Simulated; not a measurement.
Results of a calculation; reference values are marked as such.
Correlation energies from several functionals, in hartree. Species: Te+ [Kr] 4d10 5s2 5p3; Mo [Kr] 4d5 5s1; Rg [Rn] 5f14 6d10 7s1. Level of theory: non-relativistic Kohn-Sham, exchange-only LDA, spin-polarised, spherical densities, point nucleus (a radial shooting solver on a logarithmic mesh with Libxc functionals). Every spin shell is full or empty, so the densities are truly spherical. Functionals are evaluated on that one density, not self-consistently.

PW92: Te+ -4.8937; Mo -3.8107; Rg -12.082
VWN5: Te+ -4.9155; Mo -3.8283; Rg -12.129
PZ: Te+ -4.8905; Mo -3.8036; Rg -12.099
Wigner: Te+ -2.6601; Mo -2.0703; Rg -6.0189
Chachiyo: Te+ -4.8288; Mo -3.7550; Rg -11.963
PBE: Te+ -2.7314; Mo -2.0764; Rg -7.3444
PBEsol: Te+ -3.0917; Mo -2.3647; Rg -8.1585
P86: Te+ -3.0982; Mo -2.3579; Rg -8.2068
PW91: Te+ -2.9527; Mo -2.2504; Rg -7.8438
AM05: Te+ -4.5636; Mo -3.5382; Rg -11.465
TPSS: Te+ -2.7317; Mo -2.0725; Rg -7.3376
revTPSS: Te+ -2.7644; Mo -2.1002; Rg -7.3881
SCAN: Te+ -2.7304; Mo -2.0843; Rg -7.4009
r2SCAN: Te+ -2.7476; Mo -2.1020; Rg -7.3993
B95: Te+ -3.3332; Mo -2.5000; Rg -9.1853

Timing: 3 timed runs behind this took 0.21 to 0.35 s of wall time each, on one thread (processor not recorded).
